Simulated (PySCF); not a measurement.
Give a PBE0-D3(BJ)/def2-SVP geometry of `COC1=C(F)[C@@H]1F`.

Z-matrix in Å and degrees, rows numbered from 1:
```
C 
O   1  1.4178
C   2  1.3148  1  115.02
C   3  1.3040  2  152.05  1  -179.33
F   4  1.3077  3  149.92  2     2.54
C   4  1.4553  3   64.90  2  -178.12
F   6  1.3820  3  118.85  4  -108.01
H   1  1.0964  2  106.69  3  -170.49
H   1  1.1016  2  111.02  3    70.57
H   1  1.1014  2  110.78  3   -51.18
H   6  1.1033  3  123.93  4   110.48
```

Of the pairs four or more bonds apart, C6···H10 is among the closest relative to their van der Waals radii: 3.02 Å, 104 % of the sum of Bondi's values. O2 (ether oxygen) is bent (angle 115.0°). The 3 C–C bonds span 1.304 Å (C3=C4, drawn double) to 1.486 Å (C3–C6, drawn single), a spread of 0.182 Å. The C–O distances run from 1.315 Å (O2–C3, drawn single) to 1.418 Å (C1–O2, drawn single), a spread of 0.103 Å.

Computed with PySCF, PBE0-D3(BJ)/def2-SVP geometry optimisation, gas phase.

Point group: C1 (no symmetry element, even within 0.4 Å). PBE0-D3(BJ)/def2-SVP frequencies: not computed here. One conformer, not necessarily the lowest (C1–O2–C3–C4 -179°).

On Arm Neoverse V1, one thread, shared host with 32 logical CPUs at a one-minute load of 12, this took 43 s wall and 0.50 GiB of memory at its peak. This is the geometry optimisation.
